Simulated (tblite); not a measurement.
C5H13OSi (doublet state).
Cartesian coordinates in Å at the GFN2-xTB level; atoms count from 1:
```xyz
20
C5H13OSi angstrom
C      0.1434   -0.9523    0.4490
C     -0.2224    0.2692   -0.2833
C     -1.6101    0.1462   -0.9561
C     -2.7279    0.0116    0.0691
C      0.8263    0.5555   -1.3775
O      2.0911    0.8016   -0.8662
Si     2.8961    0.0189    0.3031
H      0.0561   -1.0113    1.5160
H      0.2521   -1.8715   -0.0970
H     -0.2374    1.1248    0.3990
H     -1.6071   -0.7244   -1.6148
H     -1.7823    1.0326   -1.5703
H     -3.6917   -0.0550   -0.4303
H     -2.5876   -0.8827    0.6710
H     -2.7438    0.8737    0.7317
H      0.8692   -0.3026   -2.0617
H      0.5310    1.4420   -1.9507
H      4.1824    0.6837    0.1258
H      2.3568    0.2741    1.6412
H      3.0005   -1.4234    0.0698
```

Computed with GFN2-xTB (tblite): harmonic, unscaled wavenumbers at the GFN2-xTB geometry, gas phase. The method is semi-empirical: single wavenumbers can be off by several per cent or more. Modes of hydrogen on silicon can be 10 to 20 % off. One conformer, not necessarily the lowest. Open shells enter through the occupations alone, without spin polarisation, and single modes of such species can be off by tens of per cent.

Harmonic wavenumbers (cm⁻¹): 59.8, 78.0, 97.6, 152.7, 211.3, 216.9, 236.9, 295.2, 338.6, 377.8, 433.2, 496.6, 590.0, 606.4, 649.4, 768.0, 787.9, 804.5, 814.9, 831.2, 875.5, 917.5, 954.7, 1030.9, 1045.1, 1095.3, 1120.7, 1160.2, 1175.4, 1224.4, 1255.6, 1256.5, 1318.8, 1330.3, 1340.7, 1405.9, 1411.6, 1478.3, 1487.8, 1497.3, 1503.2, 2211.7, 2232.4, 2294.3, 2882.3, 2921.6, 2946.6, 2969.2, 2984.0, 3035.3, 3038.4, 3043.8, 3120.3, 3167.0.

A = 5149, B = 1052, C = 933.5 MHz; mass 117.074 u (most abundant isotopes); point group C1, symmetry number 1; spin multiplicity 2.

Q: Zero-point energy?

A: ½Σν̃ = 35790 cm⁻¹ = 428.14 kJ/mol.

Q: What is S at 500 K and 1 bar for an ideal gas of classical rigid rotors and harmonic oscillators?

A: Translation 179.00, rotation 125.87, vibration 209.29, spin (R ln 2) 5.76: S = 519.9 J/(mol K).

Q: And Cp and H(500 K) − H(0)?

A: Cp = 245.58 J/(mol K), of which vibrations give 212.33 (their classical limit is 54 R = 449.0); H(500 K) − H(0) = 71.30 kJ/mol without the zero-point energy, 54.67 from vibrations.

Q: What must be added to the electronic energy to get the Gibbs energy at 500 K and 1 bar?

A: ZPE + [H(500 K) − H(0)] − T·S = 428.14 + 71.30 − 259.96 = 239.48 kJ/mol.

Q: Blend soft modes into free rotors: weight 1/[1 + (100 cm⁻¹/ν̃)⁴] for the oscillator and the rest for a rotor with moment μB/(μ + B), μ = h/(8π²ν), B = 10⁻⁴⁴ kg m². What vibrational entropy results?

A: 196.14 J/(mol K) in place of 209.29, which changes −T·S at 500 K by +6.57 kJ/mol.

Hindered rotation and anharmonicity are outside this model. Other conformers, if any are populated, would add a mixing term that is left out. The structure is chiral; the term R ln 2 for an equal mix with its mirror image is left out.

Timing: the GFN2-xTB harmonic vibrations run behind this (20 atoms in its input) took 0.55 s of wall time on one thread of Arm Neoverse V2. The host was shared with other jobs, which can slow a run.
